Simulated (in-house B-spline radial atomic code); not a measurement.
**No6+: [Rn] 5f10**

All numbers are computed (Dirac-Kohn-Sham PBEsol, spherical fractional occupations; Fermi nucleus of rms radius 5.89892 fm) with an all-electron radial atomic-structure program (B-spline basis), not measured.

Effective charges: Z_r = [3n² - l(l+1)]/(2<r>) from the radius, Z_e = n√(-2ε) from the energy, and Slater's rules. Values are occupation-weighted means over j. An effective charge above Z reflects the relativistic contraction of the inner shells.

| shell | electrons | ε (eV) | <r> (bohr) | Z_r | Z_e | Slater |
| --- | --- | --- | --- | --- | --- | --- |
| 1s | 2 | -149510 | 0.01163 | 129.02 | 104.83 | 101.70 |
| 2s | 2 | -29159 | 0.04786 | 125.38 | 92.59 | 97.85 |
| 2p | 6 | -23954 | 0.04585 | 109.06 | 83.92 | 97.85 |
| 3s | 2 | -7659.7 | 0.1254 | 107.68 | 71.18 | 90.75 |
| 3p | 6 | -6220.9 | 0.1308 | 95.57 | 64.15 | 90.75 |
| 3d | 10 | -4880 | 0.1216 | 86.34 | 56.82 | 80.85 |
| 4s | 2 | -2127.5 | 0.2701 | 88.86 | 50.02 | 74.25 |
| 4p | 6 | -1651.2 | 0.2929 | 78.53 | 44.07 | 74.25 |
| 4d | 10 | -1157.7 | 0.3058 | 68.67 | 36.90 | 62.85 |
| 4f | 14 | -708.88 | 0.295 | 61.02 | 28.87 | 51.45 |
| 5s | 2 | -561.7 | 0.5453 | 68.77 | 32.13 | 44.35 |
| 5p | 6 | -404.75 | 0.6138 | 59.47 | 27.27 | 44.35 |
| 5d | 10 | -236.37 | 0.7096 | 48.62 | 20.84 | 30.85 |
| 6s | 2 | -145.46 | 1.15 | 46.94 | 19.62 | 15.75 |
| 6p | 6 | -104.12 | 1.375 | 38.54 | 16.60 | 15.75 |
| 5f | 10 | -91.632 | 0.9258 | 34.03 | 12.98 | 20.85 |

The least bound orbital is 5f7/2 at -90.41 eV, while the most diffuse is 6p3/2 (<r> = 1.441 bohr against 0.9344 bohr): energy order and size order differ.

Spin-orbit splittings of the orbital energies (j = l + 1/2 above j = l - 1/2 when positive): 2p 6482 eV, 3p 1533 eV, 3d 289.9 eV, 4p 420.2 eV, 4d 73.71 eV, 4f 20.73 eV, 5p 111.6 eV, 5d 16.63 eV, 6p 21.53 eV, 5f 2.849 eV.

For the 1s electron the small component carries 16.3 % of the norm, the zero-frequency Breit interaction raises the level by 739.4 eV, self-energy by 541.4 eV, and vacuum polarisation lowers it by 159.4 eV.

The density falls to 0.001 bohr⁻³ at 2.894 bohr; Σ<r²> = 38.211 bohr² gives, by the non-relativistic formula and without the paramagnetism of open shells, a Langevin diamagnetic susceptibility of -30.26×10⁻⁶ cm³/mol.

The calculation behind this took 2.1 s (wall time) on one thread (processor not recorded).
